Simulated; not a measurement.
The numbers below are computed, except where a source is named.
All-electron atom: the lanthanum ion La4+ in [Kr] 4d10 5s2 5p5.

Level of theory: Dirac Kohn-Sham, PBE, spin-unpolarised, spherical densities, point nucleus; open shells fill j = l - 1/2 first (a radial shooting solver on a logarithmic mesh with Libxc functionals).

Energy parts (eV):
total: -231143.22
kinetic: 247389.50
electron-nucleus: -560385.25
Hartree: 87369.94
exchange-correlation: -5517.41

Orbitals (lengths in bohr, moments of r in powers of bohr; <r^-3> diverges for s and p1/2; r(max) is where P^2 peaks; r(90%) holds 90 % of the orbital's charge):
[
 {"orbital": "1s1/2", "occ.": "2", "eigenvalue (eV)": "-38758.18", "<r^-3>": "-", "<1/r>": "62.03", "r(90%)": "0.0452", "r(max)": "0.01607"},
 {"orbital": "2s1/2", "occ.": "2", "eigenvalue (eV)": "-6199.562", "<r^-3>": "-", "<1/r>": "14.59", "r(90%)": "0.166", "r(max)": "0.09108"},
 {"orbital": "2p1/2", "occ.": "2", "eigenvalue (eV)": "-5848.734", "<r^-3>": "-", "<1/r>": "14.57", "r(90%)": "0.148", "r(max)": "0.06950"},
 {"orbital": "2p3/2", "occ.": "4", "eigenvalue (eV)": "-5435.592", "<r^-3>": "6682", "<1/r>": "13.25", "r(90%)": "0.156", "r(max)": "0.07466"},
 {"orbital": "3s1/2", "occ.": "2", "eigenvalue (eV)": "-1355.942", "<r^-3>": "-", "<1/r>": "5.254", "r(90%)": "0.419", "r(max)": "0.2606"},
 {"orbital": "3p1/2", "occ.": "2", "eigenvalue (eV)": "-1208.108", "<r^-3>": "-", "<1/r>": "5.166", "r(90%)": "0.413", "r(max)": "0.2472"},
 {"orbital": "3p3/2", "occ.": "4", "eigenvalue (eV)": "-1127.575", "<r^-3>": "1336", "<1/r>": "4.838", "r(90%)": "0.430", "r(max)": "0.2585"},
 {"orbital": "3d3/2", "occ.": "4", "eigenvalue (eV)": "-868.7854", "<r^-3>": "218.0", "<1/r>": "4.700", "r(90%)": "0.404", "r(max)": "0.2082"},
 {"orbital": "3d5/2", "occ.": "6", "eigenvalue (eV)": "-851.5562", "<r^-3>": "199.0", "<1/r>": "4.616", "r(90%)": "0.409", "r(max)": "0.2114"},
 {"orbital": "4s1/2", "occ.": "2", "eigenvalue (eV)": "-303.8351", "<r^-3>": "-", "<1/r>": "2.172", "r(90%)": "0.939", "r(max)": "0.6085"},
 {"orbital": "4p1/2", "occ.": "2", "eigenvalue (eV)": "-249.4190", "<r^-3>": "-", "<1/r>": "2.069", "r(90%)": "0.981", "r(max)": "0.6190"},
 {"orbital": "4p3/2", "occ.": "4", "eigenvalue (eV)": "-232.2605", "<r^-3>": "285.7", "<1/r>": "1.962", "r(90%)": "1.02", "r(max)": "0.6430"},
 {"orbital": "4d3/2", "occ.": "4", "eigenvalue (eV)": "-143.0400", "<r^-3>": "38.54", "<1/r>": "1.745", "r(90%)": "1.14", "r(max)": "0.6669"},
 {"orbital": "4d5/2", "occ.": "6", "eigenvalue (eV)": "-140.0534", "<r^-3>": "34.88", "<1/r>": "1.718", "r(90%)": "1.16", "r(max)": "0.6748"},
 {"orbital": "5s1/2", "occ.": "2", "eigenvalue (eV)": "-74.4081", "<r^-3>": "-", "<1/r>": "0.8777", "r(90%)": "2.16", "r(max)": "1.394"},
 {"orbital": "5p1/2", "occ.": "2", "eigenvalue (eV)": "-58.8999", "<r^-3>": "-", "<1/r>": "0.7909", "r(90%)": "2.39", "r(max)": "1.512"},
 {"orbital": "5p3/2", "occ.": "3", "eigenvalue (eV)": "-56.0601", "<r^-3>": "47.36", "<1/r>": "0.7568", "r(90%)": "2.48", "r(max)": "1.570"}
]

The highest occupied level is 5p3/2 at -56.060 eV. Summed over all electrons, <r^2> = 34.06 bohr^2, which gives a Langevin (diamagnetic) susceptibility term of -27 x 10^-6 cm^3/mol.

The calculation behind this took 0.17 s of wall time on one thread (processor not recorded).
